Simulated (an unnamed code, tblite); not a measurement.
Cost and result up the ladder for cis-NiMe2(NCMe)2 (C₆H₁₂N₂Ni) (21 atoms). Total charge 0; singlet. Geometry: r2SCAN-D4/def2-SVP.

```
atom   x (Å)   y (Å)   z (Å)
 Ni1   0.597   0.124   0.641
  C2   2.036   1.347   1.031
  H3   2.993   0.864   0.756
  H4   2.100   1.621   2.097
  H5   1.936   2.273   0.437
  C6   1.049  -0.715   2.318
  H7   2.113  -0.641   2.592
  H8   0.763  -1.783   2.302
  H9   0.462  -0.217   3.114
 N10  -0.808  -1.054   0.419
 C11  -1.709  -1.790   0.348
 C12  -2.829  -2.708   0.297
 H13  -3.431  -2.538  -0.609
 H14  -3.477  -2.571   1.177
 H15  -2.473  -3.750   0.288
 N16   0.298   0.954  -0.980
 C17   0.179   1.480  -2.014
 C18   0.070   2.143  -3.297
 H19  -0.758   1.718  -3.886
 H20   1.003   2.023  -3.871
 H21  -0.116   3.220  -3.160
```

The unnamed code on 4 threads of AMD EPYC 7R13 on a shared host; xTB runs through tblite. Times are rough, summed over both states, and most runs start from the orbitals of an earlier one. No level here is sound enough to serve as a yardstick. The other state is a triplet at its own geometry.

The xTB rows come from tblite. The name describes the singlet; other states may take another shape.

Run but left out: HF/STO-3G, B2PLYP/def2-TZVP, PBE-QIDH/def2-TZVP (singlet: restricted singlet, unstable in another Hartree–Fock run and untested here); HF/def2-SVP, MP2/def2-SVP (singlet: restricted singlet, unstable towards broken spin symmetry).

xTB has no spin-polarisation term.

```json
{"level": "GFN2-xTB", "functions": "53", "wall time": "–", "triplet − singlet (eV)": "1.59", "remarks": "–"}
{"level": "GFN1-xTB", "functions": "65", "wall time": "–", "triplet − singlet (eV)": "1.70", "remarks": "–"}
{"level": "PBE-D4/def2-TZVP (with forces)", "functions": "365", "wall time": "15 s", "triplet − singlet (eV)": "1.46", "remarks": "restricted SCF unstable in HF (singlet)"}
{"level": "r2SCAN-D4/def2-TZVP", "functions": "365", "wall time": "28 s", "triplet − singlet (eV)": "1.10", "remarks": "restricted SCF unstable in HF (singlet)"}
{"level": "PBE0-D4/def2-TZVP (with forces)", "functions": "365", "wall time": "42 s", "triplet − singlet (eV)": "0.80", "remarks": "restricted SCF unstable in HF (singlet)"}
```
